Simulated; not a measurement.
`B[SiH](C)[SiH3]` + `FC(Br)I` → `C[SiH]([SiH3])I` + `BC(F)Br`  (formal exchange of groups at the Si–B bond)

Gas-phase electronic energies from the program, PBE0-D4/def2-TZVP geometries. CCSD(T)/CBS is the MP2 limit (def2-TZVPP, def2-QZVPP) plus CCSD(T) − MP2 in def2-TZVPP, frozen cores. DFT in def2-TZVPP. B3LYP here is the variant with VWN-RPA as its local correlation; programs differ in this. def2 core potentials past Kr. For Br, I outer-core shells are correlated without core-valence functions, which leaves a few kJ/mol of doubt a bond. Scalar relativity is left out up to krypton. Close contacts that the SMILES don't draw, and that count in the energies: Br···B 2.28 Å in `BC(F)Br`.

Q: Is it downhill or uphill in electronic energy at CCSD(T)/CBS, and by how much? (An estimate is asked.)

A: Computed: Downhill: ΔE = -48.0 kcal/mol.

Q: What do these levels give: PBE-D4, PBE0, B3LYP, CCSD/def2-TZVPP, HF/def2-QZVPP, MP2/def2-QZVPP? (An estimate is asked.)

A: The calculation gave: PBE-D4 -46.8, PBE0 -48.6, B3LYP -46.4, CCSD/def2-TZVPP -47.0, HF/def2-QZVPP -48.6, MP2/def2-QZVPP -50.3 kcal/mol.

Largest T1 diagnostic among the species: 0.013.

From PBE to PBE0 (25 % exact exchange), in def2-TZVPP and without D4, ΔE moves by −2.0 kcal/mol.

Wall times of runs on species here (5 to 13 atoms): PBE-D4/def2-TZVPP single point (4 runs), 2.5 to 3.1 s each; PBE0-D4/def2-TZVP vibrational analysis (3 runs), 92 s to 2.6 min each. They ran on 2 to 4 threads of Arm Neoverse V1 or Arm Neoverse V2 (where recorded). Some hosts were shared, and the program was a development build.
